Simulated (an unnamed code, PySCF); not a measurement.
Ga2(mu-NH2)2(Cl)4 (Cl₄Ga₂H₄N₂), SMILES [NH2][Ga]([Cl])[Cl].[NH2][Ga]([Cl])[Cl] (of the two monomers; the molecule is their bridged dimer), neutral, multiplicity 1. Atoms are numbered in the order given.

```xyz
12

Ga     0.0000     0.0000     1.4487
Ga     0.0000     0.0000    -1.4487
N     -1.3794     0.0000     0.0000
H     -1.9841    -0.8248     0.0000
H     -1.9841     0.8248     0.0000
Cl     0.0000     1.8908     2.5003
Cl     0.0000    -1.8908     2.5003
N      1.3794     0.0000     0.0000
H      1.9841    -0.8248     0.0000
H      1.9841     0.8248     0.0000
Cl     0.0000     1.8908    -2.5003
Cl     0.0000    -1.8908    -2.5003
```
Charge 0, spin multiplicity 1.

Geometry: B3LYP-D3(BJ)/def2-SVP. The isomer is the one that the SMILES or the coordinates give; other isomers of the formula were not compared. Other conformers were not sampled.

Vertical ionisation energy (IE) and electron affinity (EA) in eV. Rows of orbital energies are one-electron estimates. Where ΔSCF, EOM or ADC give a negative EA the extra electron is unbound and the value depends on the basis.

```csv
level,IE,EA
"−ε(HOMO), −ε(LUMO), PBE/def2-SVP (PySCF)",7.35,1.73
"ΔSCF, PBE0/def2-SVPD (unnamed code), final states of multiplicity 2 and 2",10.67,0.21
```

### Question
What vertical singlet–triplet gap does ΔSCF give with PBE0/def2-SVPD (unnamed code)? (An estimate is asked for; the answer gives what the named calculation found.)

### Answer
6.47 eV (triplet above singlet where positive).
